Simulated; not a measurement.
Results of a calculation; reference values are marked as such.
The aluminium ion Al+, 12 electrons, occupied as [He] 2s2 2p4 3s2 3p2 (not the ground configuration).

Level of theory: scalar-relativistic Kohn-Sham, r2SCAN, spin-unpolarised, spherical densities, finite nucleus; meta-GGA in the generalised Kohn-Sham scheme; Fermi nuclear charge, rms radius 3.061 fm (a radial shooting solver on a logarithmic mesh with Libxc functionals).

Energy parts (Ry):
| part | energy |
|---|---|
| total | -472.35226 |
| kinetic | 473.31637 |
| electron-nucleus | -1101.02516 |
| Hartree | 188.79010 |
| exchange-correlation | -33.43357 |

Orbitals (lengths in bohr, moments of r in powers of bohr; <r^-3> diverges for s and p1/2; r(90%) holds 90 % of the orbital's charge):
| orbital | occ. | eigenvalue (Ry) | r(90%) | <r^2> | <1/r> | <r^-3> |
|---|---|---|---|---|---|---|
| 1s | 2 | -116.5463 | 0.214 | 0.01940 | 12.64 | - |
| 2s | 2 | -11.43880 | 0.919 | 0.4116 | 2.489 | - |
| 2p | 4 | -8.60887 | 0.908 | 0.3736 | 2.379 | 41.95 |
| 3s | 2 | -1.59807 | 2.97 | 4.533 | 0.6860 | - |
| 3p | 2 | -1.02003 | 3.42 | 5.845 | 0.5981 | 3.560 |
| 3d | 0 | -0.28191 | 5.61 | 13.99 | 0.3904 | 0.1595 |

The highest occupied level is 3p at -13.878 eV. Summed over all electrons, <r^2> = 23.11 bohr^2, which gives a Langevin (diamagnetic) susceptibility term of -18.3 x 10^-6 cm^3/mol. The electron density at the nucleus is 1522 e/bohr^3 (large components only). The density falls to 0.001 e/bohr^3 at r = 3.97 bohr.

Run on one thread of a shared host, so times are rough (AMD EPYC 7R43 64-Core Processor): 0.07 s of CPU time, 0.07 s wall, 13 iterations on 2259 mesh points.
